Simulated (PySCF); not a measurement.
Cartesian coordinates in Å; atom numbers follow the order of the lines, from 1:
```xyz
31

In   -0.189    0.288   -0.822
Te   -0.952   -0.526    2.023
C     0.732    0.406    2.975
C    -0.012   -2.446    1.827
H     1.612    0.295    2.329
H     0.899   -0.049    3.958
H     0.490    1.471    3.089
H     0.962   -2.315    1.339
H     0.100   -2.909    2.815
H    -0.662   -3.062    1.192
C     1.998    0.148   -0.550
C     2.747   -0.031   -1.867
H     2.219   -0.698    0.125
H     2.349    1.056   -0.030
H     3.841   -0.113   -1.730
H     2.426   -0.941   -2.402
H     2.579    0.815   -2.554
C    -1.104    2.287   -0.797
C    -0.718    3.136    0.407
H    -2.199    2.176   -0.859
H    -0.800    2.791   -1.731
H    -1.132    4.160    0.361
H    -1.086    2.699    1.352
H     0.375    3.238    0.511
C    -1.206   -1.413   -1.783
C    -2.615   -1.686   -1.272
H    -0.568   -2.306   -1.672
H    -1.236   -1.199   -2.865
H    -3.112   -2.519   -1.803
H    -2.629   -1.956   -0.200
H    -3.271   -0.806   -1.376
```

- shieldings: GIAO PBE0/pcSseg-1 (def2-TZVP on In, def2-TZVP on Te)
- PBE0-D3(BJ)/def2-SVP geometry
- program: PySCF
- scalar relativity only through the core potential, one averaged value for each set of equivalent atoms, one conformer, in vacuum

Shifts are taken against calculated references (same method and geometry level): ¹³C (σ = 184.41 ppm) and ¹H (σ = 31.27 ppm) vs TMS.

```json
{"atoms": "H15/H16/H17/H22/H23/H24/H29/H30/H31", "nucleus": "¹H", "count": "9", "δ (ppm)": "1.16"}
{"atoms": "H5/H6/H7/H8/H9/H10", "nucleus": "¹H", "count": "6", "δ (ppm)": "?"}
{"atoms": "C3/C4", "nucleus": "¹³C", "count": "2", "δ (ppm)": "4.8"}
{"atoms": "H13/H14/H20/H21/H27/H28", "nucleus": "¹H", "count": "6", "δ (ppm)": "?"}
{"atoms": "C11/C18/C25", "nucleus": "¹³C", "count": "3", "δ (ppm)": "2.6"}
{"atoms": "C12/C19/C26", "nucleus": "¹³C", "count": "3", "δ (ppm)": "15.7"}
```

Q: Fill in the missing shifts.

A: 
- H5/H6/H7/H8/H9/H10: 1.55 ppm, hydrogen on a carbon bonded to Te
- H13/H14/H20/H21/H27/H28: 0.47 ppm, hydrogen on a carbon bonded to C, In

In, Te is described by an effective core potential, so it has no shielding of its own here; spin–orbit effects on the atoms bonded to it, which can be large, are absent, and the values of these neighbours are rough. Shifts are as computed, not scaled to solution data. Of 1328 compounds with measured shifts, 309 miss one by over three times the rms of a fit or turn the order of signals round; such compounds aren't used in these exercises. Signals without a measured value on file couldn't be tested in this way.

The PySCF run behind this (31 atoms in its input) needed 61 s (wall time) on 2 threads of AMD EPYC 9R45, with a peak memory of 2.6 GiB. The host was shared with other jobs, which can slow a run.
